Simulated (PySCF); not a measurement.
Level of theory: PBE0-D3(BJ)/def2-TZVPD (PySCF). Isolated molecules, 0 K electronic values unless said otherwise. 

Reference species (SMILES): `[BH-]C=C` (lower triplet) (charge -1, multiplicity 3).

- highest occupied spin orbital: 1.18 eV

Changed species: `[BH2-]` (near-degenerate triplet) (X = H, multiplicity 3; the reference has X = vinyl, multiplicity 3).

### Question
What does the change do to the highest occupied spin orbital?

### Answer
The highest occupied spin orbital rises by 0.74 eV, to 1.92 eV. In both anions it lies above zero: at this level the orbital is unbound and is held in place by the finite basis, so both values and the shift depend on the basis and should not be read as electron detachment energies.
